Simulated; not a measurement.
Values are calculated unless marked as measured or tabulated.
The niobium ion Nb33+, configuration [He] 2s1 2p4 3d1 (not the ground configuration). Code: a radial shooting solver on a logarithmic mesh with Libxc functionals. Model: scalar-relativistic Kohn-Sham, r2SCAN, spin-unpolarised, spherical densities, finite nucleus; meta-GGA in the generalised Kohn-Sham scheme; Fermi nuclear charge, rms radius 4.324 fm.

Unscreened Slater integrals over Kohn-Sham orbitals (hartree). Empty in this configuration: 3s.

integral,value
"F0(3d,3d)",3.0215
"F2(3d,3d)",1.5786
"F4(3d,3d)",1.0255
"F0(3d,2p)",3.7844
"F2(3d,2p)",1.2174
"G1(3d,2p)",1.1742
"G3(3d,2p)",0.68025
"F0(3d,2s)",3.7239
"G2(3d,2s)",1.1052
"F0(3d,1s)",3.9263
"G2(3d,1s)",0.027085
"F0(3d,3s)",2.6823
"G2(3d,3s)",0.97643
"F0(2p,2p)",6.9592
"F2(2p,2p)",3.3248
"F0(2p,2s)",6.3479
"G1(2p,2s)",3.5785
"F0(2p,1s)",9.4225
"G1(2p,1s)",1.8024
"F0(2p,3s)",3.2544
"G1(2p,3s)",0.34192
"F0(2s,2s)",5.9653
"F0(2s,1s)",8.3737
"G0(2s,1s)",0.83655
"F0(2s,3s)",3.1780
"G0(2s,3s)",0.27204
"F0(1s,1s)",26.166
"F0(1s,3s)",3.7284
"G0(1s,3s)",0.19640
"F0(3s,3s)",2.4904

Derived for the open shells (J is the average intra-shell exchange parameter used in DFT+U). 2p: J = F2/5 = 0.6650 hartree. 3d: Racah B = F2/49 - 5 F4/441 = 0.02059 hartree, C = 35 F4/441 = 0.08139 hartree, C/B = 3.95, F4/F2 = 0.650, J = (F2 + F4)/14 = 0.1860 hartree.

Cost: the calculation behind this needed 0.03 s of wall time on one thread (processor not recorded).
